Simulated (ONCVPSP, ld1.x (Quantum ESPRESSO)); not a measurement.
Hardness and transferability of assorted potentials

Generated with ld1.x 7.5 (TM, RRKJ, ultrasoft, PAW), atompaw 4.2 or ONCVPSP 4.0.1. The cutoff is in Ry: for ld1.x and atompaw files where the sum of valence levels is converged to 10 mRy in a Bessel basis, for ONCV files where the hardest occupied wave has 1 mHa per electron of residual kinetic energy. The error is the largest all-electron minus pseudo excitation energy over each file’s own test configurations (ionisations up to +4, promotions, holes and added fractions of an electron), all of which were solved. The labels leave out finer settings (local radius, basis sizes, second energies), which also bear on the numbers. Spin-polarised tests are not counted. The rows are a selection from randomly drawn settings: files with unsolved tests, undetermined cutoffs or missed reference levels are left out.

A true bound ghost makes a file unfit for plane-wave use even where its test errors are small: the radial tests pick states by their node count and pass the ghost by.

| element | potential | cutoff (Ry) | largest error (meV) | bound ghosts |
| --- | --- | --- | --- | --- |
| Zn | ONCV, LDA (Perdew-Wang 92), scalar-relativistic, rc 1.30/0.90/1.25/1.25 (spdf), local smoothed, core correction yes, reference 3s2 3p6 3d10 4s2, qcut 10.6/13.7/10.7/8.8, projectors 2/2/2/1 | 103 | -189 | none |
| Br | ONCV, PBEsol, scalar-relativistic, rc 0.85/0.80/0.85 (spd), local smoothed, core correction yes, reference 3s2 3p6 3d10 4s2 4p4, qcut 18.7/18.7/16.7, projectors 2/2/1 | 279 | -162 | none |
| Tc | ONCV, PBE, scalar-relativistic, rc 1.55/1.20/2.45 (spd), local smoothed, core correction yes, reference 4s2 4p6 4d5 5s2, qcut 7.9/8.1/6.7, projectors 2/3/1 | 57 | -228 | none |
| Nd | ONCV, LDA (Perdew-Zunger), scalar-relativistic, rc 2.45/2.00/3.20 (spd), local smoothed, core correction no, reference 5s2 5p6 5d1 6s2, qcut 5.2/8.6/5.6, projectors 2/3/1 | 40 | -45 | none |
| W | ONCV, PBE, scalar-relativistic, rc 1.65/1.65/2.60 (spd), local s, core correction yes, reference 5s2 5p6 5d3, qcut 8.7/9/5.5, projectors 0/1/3 | 51 | +1249 | none |
| Ir | ONCV, PBE, scalar-relativistic, rc 1.60/1.70/1.60 (spd), local smoothed, core correction no, reference 5s2 5p6 5d7.5 6s1.5, qcut 9.6/7.5/5.3, projectors 2/1/2 | 57 | +367 | none |
| At | TM, PBE, fully relativistic, rc 1.35/1.60 (sp), local smoothed, core correction yes, reference 6s2 6p4.5 | 110 | -444 | s, d, p3/2, p1/2 |
| Am | ONCV, revPBE, scalar-relativistic, rc 2.25/2.80/2.10/1.55 (spdf), local f, core correction yes, reference 5f7 6s2 6p6 7s1 7p1, qcut 4.3/4.7/5.4/10.8, projectors 2/2/1/0 | 97 | -49 | s, p, d |

(1) Fill in the row for Ti: ONCV, PBE, scalar-relativistic, rc 1.30/2.15/1.45 (spd), local smoothed, core correction no, reference 3s2 3p6 3d2 4s1 4p1, qcut 9.3/6.3/12.5, projectors 2/3/2.

(2) Fill in the row for Co: ONCV, revPBE, fully relativistic, rc 1.15/0.95/1.30/1.35 (spdf), local smoothed, core correction yes, reference 3s2 3p6 3d7.5 4s1.5, qcut 10.1/15.4/11.4/8.9, projectors 2/3/2/3.

Results:

(1) cutoff 101 Ry, largest error -2.1 meV, bound ghosts: none.

(2) cutoff 131 Ry, largest error -45 meV, bound ghosts: none.

Cost: 10 timed runs behind this took 2.9 to 9.7 s of wall time each (median 5.4 s), on one thread (processor not recorded).
